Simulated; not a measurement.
Ac3+, 86 electrons, occupied as [Rn]. Method: Dirac Kohn-Sham, PBEsol, spin-unpolarised, spherical densities, point nucleus; computed with a radial shooting solver on a logarithmic mesh with Libxc functionals. Some entries of the table are withheld. Estimate them.

| orbital | occ. | eigenvalue (hartree) | <r^2> (bohr^2) |
|---|---|---|---|
| 1s1/2 | 2 | (1) | 0.0002869 |
| 2s1/2 | 2 | -724.9577 | 0.004252 |
| 2p1/2 | 2 | -698.2207 | 0.002951 |
| 2p3/2 | 4 | -578.7951 | 0.004121 |
| 3s1/2 | 2 | -181.3343 | 0.02750 |
| 3p1/2 | 2 | (2) | 0.02480 |
| 3p3/2 | 4 | (3) | 0.03098 |
| 3d3/2 | 4 | -122.5861 | 0.02335 |
| 3d5/2 | 6 | -116.9619 | 0.02501 |
| 4s1/2 | 2 | -45.63681 | 0.1288 |
| 4p1/2 | 2 | -40.24573 | 0.1291 |
| 4p3/2 | 4 | -33.25668 | 0.1577 |
| 4d3/2 | 4 | -24.61459 | 0.1588 |
| 4d5/2 | 6 | -23.31955 | 0.1681 |
| 4f5/2 | 6 | -11.99105 | 0.1666 |
| 4f7/2 | 8 | -11.66485 | 0.1714 |
| 5s1/2 | 2 | -10.41677 | 0.5709 |
| 5p1/2 | 2 | (4) | 0.6280 |
| 5p3/2 | 4 | (5) | 0.7697 |
| 5d3/2 | 4 | -3.86592 | 1.015 |
| 5d5/2 | 6 | -3.63840 | 1.079 |
| 6s1/2 | 2 | -2.27713 | 2.820 |
| 6p1/2 | 2 | -1.70689 | 3.529 |
| 6p3/2 | 4 | -1.44664 | 4.390 |

Answer. 
(1) 1s1/2 eigenvalue (hartree): -3927.705
(2) 3p1/2 eigenvalue (hartree): -169.2230
(3) 3p3/2 eigenvalue (hartree): -141.9541
(4) 5p1/2 eigenvalue (hartree): -8.38822
(5) 5p3/2 eigenvalue (hartree): -6.81602

The calculation behind this needed 0.18 s of wall time on one thread of Arm Neoverse V2. The host was shared, so the time is rough.
